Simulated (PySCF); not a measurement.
Highest harmonic wavenumber (cm⁻¹) of eight compounds of closed-shell metals: PBE-D3(BJ) beside B3LYP-D3(BJ), computed with PySCF for isolated molecules in the bases named; differences from unrounded values. The eight are the first of their class met in an unordered collection, after screening for sound electronic states; none was chosen by its value. Each level has its own optimised geometry.

```json
[
 {"molecule": "Al(H)2(Me)(MeCN) (C3H8AlN), SMILES C(C)#N.[CH3][AlH2] (of its parts, which are bonded in the computed structure), neutral, multiplicity 1", "basis": "def2-SVP", "B3LYP-D3(BJ)": "3145", "PBE-D3(BJ)": "3085", "difference": "-60"},
 {"molecule": "Zn(F)(NMe2) (C2H6FNZn), SMILES C[N](C)[Zn][F]", "basis": "def2-SVP", "B3LYP-D3(BJ)": "3077", "PBE-D3(BJ)": "3023", "difference": "-54"},
 {"molecule": "Al(F)(Et)(NH2) (C2H7AlFN), SMILES C[CH2][Al]([NH2])[F]", "basis": "def2-SVP", "B3LYP-D3(BJ)": "3660", "PBE-D3(BJ)": "3597", "difference": "-62"},
 {"molecule": "Mg(F)(NMe2) (C₂H₆FMgN), SMILES [N](C)(C)[Mg][F]", "basis": "def2-SVP", "B3LYP-D3(BJ)": "3048", "PBE-D3(BJ)": "2995", "difference": "-53"},
 {"molecule": "Be(Br)(Et) (C2H5BeBr), SMILES C[CH2][Be][Br]", "basis": "def2-SVP", "B3LYP-D3(BJ)": "3095", "PBE-D3(BJ)": "3047", "difference": "-49"},
 {"molecule": "Ga(H)(SeH)2 (GaH3Se2), SMILES [SeH][GaH][SeH]", "basis": "def2-SVP", "B3LYP-D3(BJ)": "2413", "PBE-D3(BJ)": "2361", "difference": "-52"},
 {"molecule": "Zn(SeH)2 (H₂Se₂Zn), SMILES [SeH][Zn][SeH]", "basis": "def2-SVP", "B3LYP-D3(BJ)": "2394", "PBE-D3(BJ)": "2347", "difference": "-48"},
 {"molecule": "Al(F)(Me)(vinyl) (C3H6AlF), SMILES C=[CH][Al]([CH3])[F]", "basis": "def2-SVP", "B3LYP-D3(BJ)": "3176", "PBE-D3(BJ)": "3111", "difference": "-65"}
]
```

PBE-D3(BJ) lies below B3LYP-D3(BJ) in 8 and above it in 0 of the eight; the mean signed difference is -55 and the largest -65 cm⁻¹.
